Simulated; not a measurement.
Results at the PBE0-D4/def2-TZVP geometry: zero-point energy (PBE0-D4/def2-TZVP) 130.4 kJ/mol; ideal-gas entropy at 298 K and 1 bar (rigid rotor, harmonic PBE0-D4/def2-TZVP) 349 J/(mol·K); size of the dipole moment (B3LYP/def2-TZVPP) 4.82 D.

Problem. Which molecule gave them?
A. `[O]B(Cl)Cl`•
B. `[SiH3]O[SiH][SiH3]`•
C. `[O][GaH2]`•
D. `[CH3][SnH][C]#N`•

Solution. D. The others give `[O][GaH2]`•: 38.3, 259, 2.08; `[SiH3]O[SiH][SiH3]`•: 164.1, 395, 0.36; `[O]B(Cl)Cl`•: 22.8, 296, 0.85.

B3LYP here is the variant with VWN-RPA as its local correlation; programs differ in this.

Wall times of runs on species here: PBE0-D4/def2-TZVP vibrational analysis (4 runs), 30 s to 2.4 min each. They ran on 2 to 4 threads of AMD EPYC 7B13 or Intel Xeon at 2.8 GHz (where recorded). Some shared hosts; development build.
